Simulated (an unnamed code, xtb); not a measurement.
Final energies of Cl4HSi2 (drawn as Cl[Si](Cl)[SiH](Cl)Cl), multiplicity 2 in kcal/mol relative to the start "torsions set: Cl1-Si2-Si4-Cl5 = 60 deg", each level at its own relaxed geometry (xtb for GFN2-xTB, else the unnamed code in def2-TZVP; the unnamed code runs unrestricted). Saddle points were followed down their imaginary modes. A star marks a level that ends at another structure (bonds, symmetry or shape) than B3LYP (VWN5). A few starts can't show that the lowest structure is among them.

GFN2-xTB has no spin polarisation.

The structure taken as zero, at B3LYP (VWN5)/def2-TZVP:

```xyz
7

Cl     2.0896    -1.7741    -0.6101
Si     1.3578    -0.1779     0.4920
Cl     2.3395     1.5504    -0.0978
Si    -0.9543     0.0727    -0.0041
Cl    -1.9125    -1.6578     0.5625
Cl    -1.6641     1.6669     1.0863
H     -1.2558     0.3197    -1.4286
```
Charge 0, spin multiplicity 2.

Some of these ends are very flat (a mode under 20 cm⁻¹), so their symmetry is not resolved and earns no star.

```tsv
start	ends at B3LYP (VWN5) as	GFN2-xTB	PBE	B3LYP (VWN5)
torsions set: Cl1-Si2-Si4-Cl5 = 60 deg	same bonds (Cs)	0.0	0.0	0.0
torsions set: Cl1-Si2-Si4-Cl5 = 0 deg	same bonds (C1); against the zero: another conformation, Cl–Si–Si–Cl torsions 57/62/64/176° against 61/62/179/180°	0.0*	0.0	0.1
flat 2D drawing taken as the geometry	same bonds (C1); against the zero: another conformation, Cl–Si–Si–Cl torsions 57/62/64/177° against 61/62/179/180°	1.9	0.0	0.1
```

* torsions set: Cl1-Si2-Si4-Cl5 = 0 deg, GFN2-xTB: same bonds (Cs); against B3LYP (VWN5): Si–Si 2.31 against 2.38 Å; sorted bond angles differing by up to 16°; Cl–Si–Si–Cl torsions 61/64/177/179° against 57/62/64/176°; GFN2-xTB ends in the conformation of the zero instead.
